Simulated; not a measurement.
Reaction (ligand exchange at the Si–C bond): `CC(C)([SiH3])S` + `[OH][Sc]([F])[F]` → `[F][Sc]([F])[O][SiH3]` + `CC(C)S`

Isolated molecules relaxed with PBE0-D4/def2-TZVP; ΔE leaves out vibrations. CCSD(T)/CBS adds triple-zeta CCSD(T) − MP2 to the extrapolated MP2 energy (def2 sets, frozen cores). Functionals use def2-TZVPP. B3LYP here is the variant with VWN-RPA as its local correlation; programs differ in this. For Sc outer-core shells are correlated without core-valence functions, which leaves a few kJ/mol of doubt a bond. Scalar relativity is left out up to krypton. Each species was taken in one conformer, which may not be the lowest.

```json
{"level": "B3LYP-D4", "ΔE (kJ/mol)": "-124.3"}
{"level": "B2PLYP", "ΔE (kJ/mol)": "-132.0"}
{"level": "r2SCAN", "ΔE (kJ/mol)": "-125.1"}
{"level": "PBE0", "ΔE (kJ/mol)": "-121.7"}
{"level": "SCS-MP2/def2-TZVPP", "ΔE (kJ/mol)": "-128.4"}
{"level": "CCSD(T)/def2-TZVPP", "ΔE (kJ/mol)": "-123.3"}
{"level": "SCS-MP2/def2-QZVPP", "ΔE (kJ/mol)": "-130.0"}
{"level": "CCSD/CBS(def2)", "ΔE (kJ/mol)": "-129.9"}
```

(1) What does CCSD(T)/CBS give? (Estimate.)

Largest T1 diagnostic among the species: 0.017.

Answers

(1) The program gave: -124.5 kJ/mol. The listed levels differ from it by 0.2, -7.5, -0.6, 2.8, -3.9, 1.2, -5.5, -5.4 kJ/mol.

In def2-TZVPP, CCSD(T) changes the Hartree–Fock value by +36.5 kJ/mol (the triples alone add +5.4 kJ/mol) and MP2 changes it by +40.0 kJ/mol. From PBE to PBE0 (25 % exact exchange), in def2-TZVPP and without D4, ΔE moves by −5.2 kJ/mol.

CCSD(T)/CBS has its own doubt, a few kJ/mol and more with outer-core shells, so smaller differences from it don't rank the levels.

Wall times of runs on species here (5 to 15 atoms): PBE0-D4/def2-TZVPP single point (4 runs), 1.8 to 4.2 s each on 2 to 4 threads, plus one NVIDIA H100 GPU for one of the runs; PBE0-D4/def2-TZVP vibrational analysis (3 runs), 55 s to 1.9 min each on 2 to 4 threads. They ran on AMD EPYC 7R13 or Arm Neoverse V2 (where recorded). Some hosts and some GPUs were shared with other jobs. The program was a development build.
